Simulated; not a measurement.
Geometry (Å), basis def2-TZVPD:
```xyz
8

C     -0.37708     1.08627     0.16283
C     -1.12385    -0.28975     0.04107
C      0.33463    -0.17758    -0.04546
O      1.38189    -0.73334    -0.18772
H     -0.34007     1.55205     1.14085
H     -0.46475     1.77957    -0.66572
H     -1.68857    -0.47549    -0.86527
H     -1.56390    -0.70301     0.94130
```

Output of a run of the program:

```
Functional definition: BHLYP
integrals: 0.08 GiB planned
1098 factors; their error is unknown
mean field: 1.07 GiB planned
mean field evaluation 1: about -5204.8743 eV, gradient 3.8e1 eV
mean field evaluation 2: about -5206.4780 eV, gradient 3.5e1 eV
mean field evaluation 4: about -5210.7984 eV, gradient 2.7e0 eV
mean field evaluation 8: about -5210.8656 eV, gradient 1.7e-1 eV
mean field evaluation 16: about -5210.8869 eV, gradient 5.0e-3 eV
mean field -5210.88693755 eV, -191.4965628889 hartree, gradient 1.9e-5 eV, S^2 0.765811; 0 other end points of the search recorded, 0 dependent functions left out
reference -5210.88708965 eV, -191.4965684786 hartree; 15, 14 occupied and 172, 173 virtual orbitals, 1098 factors
Total energy: -5210.88708965 eV, -191.4965684786 hartree
```

Write an input that produces this run.

This is not unique; one that fits is 
Input:
```yaml
crystal:
  periodic: [false, false, false]
  atoms:
    - {symbol: C, position_ang: [-0.37708342, 1.08626761, 0.16283026]}
    - {symbol: C, position_ang: [-1.12385045, -0.28975267, 0.04106663]}
    - {symbol: C, position_ang: [0.33463378, -0.17758331, -0.04545889]}
    - {symbol: O, position_ang: [1.38188572, -0.73333852, -0.18772459]}
    - {symbol: H, position_ang: [-0.34007347, 1.55204714, 1.14085017]}
    - {symbol: H, position_ang: [-0.46474761, 1.77957040, -0.66571637]}
    - {symbol: H, position_ang: [-1.68856913, -0.47548796, -0.86526580]}
    - {symbol: H, position_ang: [-1.56389500, -0.70301121, 0.94130074]}
basis:
  gaussian:
    orbitals: def2-TZVPD
hamiltonian:
  xc: {name: BHLYP}
total_charge: 1
magnetization: {spin_polarized: true, initial_magnetization: 1}
```

This state (charge 1, doublet) is run at the relaxed geometry of the species with charge 0 and multiplicity 1.
